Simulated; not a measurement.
Q: Spin polarisation of the 6d5 shell in Hs2+. Start: [Rn] 5f14 6d(up 2.5, down 2.5) 7s(up 0.5, down 0.5); electrons of 6d are moved from spin down to spin up, other shells keep equal spins. Calculated with a radial shooting solver on a logarithmic mesh with Libxc functionals: scalar-relativistic Kohn-Sham, r2SCAN, spin-polarised, spherical densities, finite nucleus; meta-GGA in the generalised Kohn-Sham scheme; Fermi nuclear charge, rms radius of each element as measured or else 0.836 A^(1/3) + 0.57 fm. Estimate the energy gained and the exchange splitting at a moment of 5 Bohr magnetons.

A: At moment 5 the spin-polarisation energy is -5.348 eV and the 6d exchange splitting 4.391 eV, that is 0.878 eV per Bohr magneton; E = -I m^2/4 would give I = 0.856 eV.

Of two timed runs behind this, the shorter took 0.24 s of wall time and the longer 0.27 s, on one thread (processor not recorded).
